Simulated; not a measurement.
Coupled-cluster diagnostics for trans-[CoCl2(en)2]+ (C₄H₁₆Cl₂CoN₄⁺).

Geometry of the singlet (PBE-D4/def2-SVP):

```csv
atom,x (Å),y (Å),z (Å)
C1,2.5035,-0.1401,-1.2886
C2,2.5687,-1.1515,-0.1572
C3,-2.3000,0.7785,1.4323
C4,-2.7719,0.5137,0.0130
Cl5,-0.6688,-2.0966,-0.4727
Cl6,0.6681,2.0965,0.4728
Co7,0.0000,-0.0001,-0.0001
N8,1.0694,0.0104,-1.6517
N9,1.6131,-0.6953,0.8869
N10,-1.0806,-0.0458,1.6439
N11,-1.6020,0.7302,-0.8789
H12,0.7446,-0.8037,-2.2023
H13,0.9375,0.8645,-2.2139
H14,3.1184,-0.4545,-2.1571
H15,2.8588,0.8525,-0.9458
H16,2.2234,-2.1466,-0.5027
H17,3.5985,-1.2547,0.2429
H18,2.0065,0.1001,1.4197
H19,1.4139,-1.4666,1.5414
H20,-1.3319,-1.0395,1.7880
H21,-0.5692,0.2905,2.4735
H22,-3.0889,0.5472,2.1776
H23,-2.0014,1.8393,1.5529
H24,-3.0802,-0.5446,-0.1048
H25,-3.6277,1.1635,-0.2638
H26,-1.4188,1.7415,-1.0023
H27,-1.7830,0.3110,-1.8032
```

Correlated methods freeze 23 core orbitals; core or outer-core shells of Co are correlated, in sets that lack core-valence functions.

(1) Estimate the CCSD(T) correlation energy, the shares of MP2 and (T), T1 and the reference's ⟨S²⟩ for: charge 1, singlet, own geometry in def2-SVP; and the rough time on 2 threads of AMD EPYC 7R13 on a shared host and a share (18 GiB) of an NVIDIA H100 80GB HBM3.

Answers

(1) 
```tsv
state	basis	correlation (eV)	MP2 share (%)	(T) share (%)	T1	⟨S²⟩ (pure)	wall time	remarks
charge 1, singlet, own geometry	def2-SVP	-58.663	91.0	3.6	0.027	0.00 (0.00)	11 s	restricted SCF unstable
```
Customary marks for T1 are 0.02 (closed shells), 0.045 (open shells) and about 0.05 (3d metals). T1 exceeds 0.02 in 1 of 1 rows and 0.045 in 0; the higher it lies, the less the single-reference result can be trusted.
